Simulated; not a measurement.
Basis sets compared for the cluster Na₂₁⁻. The state is a singlet with charge -1. Geometry PBE/def2-SVP. The program on 2 threads of AMD EPYC 7R13 on a shared host and a share (18 GiB) of an NVIDIA H100 80GB HBM3; times are rough, and most runs start from earlier orbitals.

| atom | x (Å) | y (Å) | z (Å) |
| --- | --- | --- | --- |
| Na1 | 3.206 | 2.701 | -1.422 |
| Na2 | -2.559 | -0.343 | 4.061 |
| Na3 | 4.114 | -0.754 | -1.522 |
| Na4 | 3.969 | 0.877 | 1.613 |
| Na5 | -0.373 | -3.126 | 3.559 |
| Na6 | -0.317 | -2.564 | -5.451 |
| Na7 | 0.938 | 0.298 | -0.283 |
| Na8 | -1.865 | 1.548 | 1.406 |
| Na9 | 2.321 | -2.448 | 1.339 |
| Na10 | -0.890 | 3.031 | 4.740 |
| Na11 | 1.120 | 3.374 | 1.591 |
| Na12 | 1.451 | 0.519 | -3.865 |
| Na13 | -1.892 | -1.703 | 0.569 |
| Na14 | -1.828 | -0.201 | -2.947 |
| Na15 | -2.313 | -3.663 | -2.534 |
| Na16 | 1.033 | -2.644 | -2.181 |
| Na17 | -0.328 | -4.823 | 0.383 |
| Na18 | -3.907 | 1.988 | -1.342 |
| Na19 | -0.512 | 2.978 | -1.899 |
| Na20 | 0.897 | 0.232 | 3.435 |
| Na21 | -2.265 | 4.725 | 0.749 |

Single mean-field runs in def2-TZVP are fitted with def2-universal-jkfit. The restricted singlet is unstable towards broken spin symmetry in Hartree–Fock (as tested in another run); at PBE/def2-SVP, PBE/def2-TZVP, PBE0/def2-SVP, PBE0/def2-TZVP this wasn't settled. The structure comes from a short search, and lower isomers may exist.

| level | functions | energy (Eh) | HOMO (eV) | LUMO (eV) | wall time |
| --- | --- | --- | --- | --- | --- |
| PBE/def2-SVP | 315 | -3404.7938 | -0.36 | -0.08 | 7 s |
| PBE0/def2-SVP | 315 | -3405.0765 | -0.66 | 0.27 | 7.5 s |

(1) Estimate the rows for PBE/def2-TZVP (with forces), PBE0/def2-TZVP.

Results:

(1) 
| level | functions | energy (Eh) | HOMO (eV) | LUMO (eV) | wall time |
| --- | --- | --- | --- | --- | --- |
| PBE/def2-TZVP (with forces) | 672 | -3406.0389 | -0.40 | -0.11 | 8.5 s |
| PBE0/def2-TZVP | 672 | -3406.3098 | -0.69 | 0.24 | 8.1 s |
